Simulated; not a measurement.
Breaking the Ga1–H2 bond in FGaH4O (SMILES O.[F][GaH2]) (multiplicity 1 held, fragments rigid). Energies count from the point at 1.557 Å.
Geometry at that point (charge 0, multiplicity 1):
```xyz
7

Ga     0.355    -0.419    -0.046
H      0.628    -1.193     1.278
H      1.267    -0.187    -1.296
F     -1.414    -0.283    -0.433
O      0.038     1.628     0.612
H     -0.908     1.600     0.386
H      0.442     2.302     0.050
```

Signs of static correlation in cc-pVTZ, with CASSCF(2,2), from runs.

```tsv
R (Å)	T1 of restricted CCSD	largest double amplitude of restricted CCSD	weight of the CASSCF reference in MRCISD	CASSCF natural occupations
1.246	0.011	0.030	0.898	1.99 0.01
1.402	0.011	0.024	0.898	1.98 0.02
1.557	0.011	0.026	0.898	1.98 0.02
1.713	0.011	0.029	0.898	1.97 0.03
1.869	0.012	0.038	0.898	1.96 0.04
2.103	0.012	0.085	0.898	1.93 0.07
2.336	0.014	?	0.898	1.89 0.11
2.726	0.020	?	0.899	1.78 0.22
3.115	0.031	0.379	0.900	1.62 0.38
3.582	0.050	0.555	0.900	1.41 0.59
4.205	0.071	0.775	0.900	1.20 0.80
4.984	0.084	0.943	0.900	1.07 0.93
```

Q: What belongs in the gaps?

A: 
- 2.336, largest double amplitude of restricted CCSD: 0.101
- 2.726, largest double amplitude of restricted CCSD: 0.254

Doubts at one or more of the structures used: a restricted determinant that unrestricted orbitals would lower (R-CCSD(T)/cc-pVTZ); other coupled-cluster roots lie near (R-CCSD(T)/cc-pVTZ); T1 above 0.05 (R-CCSD(T)/cc-pVTZ, U-CCSD(T)/cc-pVTZ); a spin-contaminated determinant (U-CCSD(T)/cc-pVTZ).
